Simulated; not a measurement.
Reaction (formal exchange of groups at a Ge–O bond): `C#C[O][GeH2][SiH3]` + SiH₄ → `[SiH3][GeH2][SiH3]` + `C#CO`

Calculated with an electronic-structure code (gas phase, PBE0-D4/def2-TZVP geometries, no zero-point term in ΔE). CBS: MP2 limit from def2 TZ/QZ plus the TZ coupled-cluster correction, frozen cores. This one scheme is used for every species. For Ge outer-core shells are correlated without core-valence functions, which leaves a few kJ/mol of doubt a bond. Scalar relativity is left out up to krypton. One conformer a species, not always the lowest.

`C#C[O][GeH2][SiH3]`:

Cartesian coordinates in Å:
```
C 2.435 0.227 0.546
C 1.786 -0.352 -0.286
O 1.086 -0.967 -1.168
Ge -0.742 -0.748 -1.092
Si -1.209 0.659 0.777
H 3.042 0.722 1.263
H -1.096 -0.161 -2.468
H -1.273 -2.186 -0.990
H -0.743 0.019 2.028
H -0.595 1.993 0.581
H -2.691 0.795 0.811
```

SiH₄:

Z-matrix (Å, degrees):
```
Si
H 1 1.485
H 1 1.485 2 109.5
H 1 1.485 2 109.5 3 -120.0
H 1 1.485 2 109.5 3 120.0
```

`[SiH3][GeH2][SiH3]`:

Cartesian coordinates in Å:
```
Si 0.583 1.402 -1.294
Ge 0.353 0.365 0.834
Si -0.851 -1.679 0.660
H -0.762 1.674 -1.867
H 1.318 0.497 -2.217
H 1.327 2.685 -1.185
H 1.748 0.094 1.429
H -0.384 1.317 1.796
H -0.991 -2.331 1.990
H -0.135 -2.607 -0.255
H -2.206 -1.418 0.108
```

`C#CO`:

```xyz
5

C    -0.690   -0.021    0.873
C     0.075    0.155   -0.032
O     0.913    0.420   -0.991
H    -1.369   -0.184    1.673
H     1.071   -0.369   -1.523
```

| species | CCSD(T)/CBS(def2) energy (Eh) |
| --- | --- |
| `C#C[O][GeH2][SiH3]` | -2519.99726 |
| SiH₄ | -291.46306 |
| `[SiH3][GeH2][SiH3]` | -2659.07062 |
| `C#CO` | -152.38380 |

Question: Work out ΔE.

Answer: ΔE = (-2659.07062) + (-152.38380) − (-2519.99726) − (-291.46306) = 0.00590 Eh = +0.16 eV.

Largest T1 diagnostic among the species: 0.013.

Leaving LDA and LC-ωPBE aside and taking each functional with its dispersion term where it has one, the values, not all of them listed here, spread over 0.20 eV, from HSE06-D4 to CAM-B3LYP-D4. In def2-TZVPP, CCSD(T) changes the Hartree–Fock value by −0.14 eV (the triples alone add +0.01 eV) and MP2 changes it by −0.09 eV. At CCSD(T), def2-SVP lies +0.05 eV from the extrapolated value and def2-TZVPP +0.05 eV.

Wall times of runs on species here (5 to 11 atoms): PBE0-D4/def2-TZVPP single point (4 runs), 0.45 to 4.6 s each on 2 to 4 threads; LC-wPBE/def2-TZVPP single point (2 runs), 0.55 to 4 s each on 4 threads; CCSD(T)/def2-SVP single point (4 runs), 0.15 to 13 s each on 2 to 4 threads; HSE06-D4/def2-TZVPP single point, 3.8 s on 4 threads; PBE0-D4/def2-TZVP relaxation (4 runs), 2 to 33 s each on 2 to 4 threads; PBE0-D4/def2-TZVP vibrational analysis (4 runs), 9 s to 4 min each on 2 to 4 threads. They ran on Arm Neoverse V1 or Arm Neoverse V2 (where recorded). Some hosts were shared, so the times are rough. The program was a development build.
